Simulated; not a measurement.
Total energies of GaCl2Me (CH₃Cl₂Ga) from the program at PBE-D4/def2-TZVP, gas phase (1 Eh = 27.2114 eV = 2625.5 kJ/mol). The reference geometry is relaxed at r2SCAN-D4/def2-SVP.

```csv
state,geometry,energy (Eh)
charge 0 singlet,reference,-2884.61180
charge 1 doublet,reference,-2884.23168
free Ga atom (doublet),–,-1924.51515
free Cl atom (doublet),–,-459.95840
free C atom (triplet),–,-37.79597
free H atom (doublet),–,-0.49962
```

(1) Work out the vertical ionisation energy to the doublet.

(2) What is the binding energy per atom against free atoms?

(1) E(charge 1 doublet) − E(charge 0 singlet) = -2884.23168 − (-2884.61180) = 0.38012 Eh = 10.34 eV. For comparison, −ε of the highest occupied level is 7.47 eV at this level, 2.87 eV less.

(2) Atoms: 1 × (-1924.51515) + 2 × (-459.95840) + 1 × (-37.79597) + 3 × (-0.49962) = -2883.72678 Eh. Binding: -2883.72678 − (-2884.61180) = 0.88502 Eh = 24.08 eV, or 3.44 eV for each of 7 atoms (no zero-point energy, no counterpoise term).

Timing: of two timed runs behind this (PBE-D4/def2-TZVP single point; inputs of 7 atoms), the shorter took 1.4 s of wall time and the longer 2.9 s, on 4 threads of Arm Neoverse V2. The hosts were shared, so the times are rough. The program was a development build.
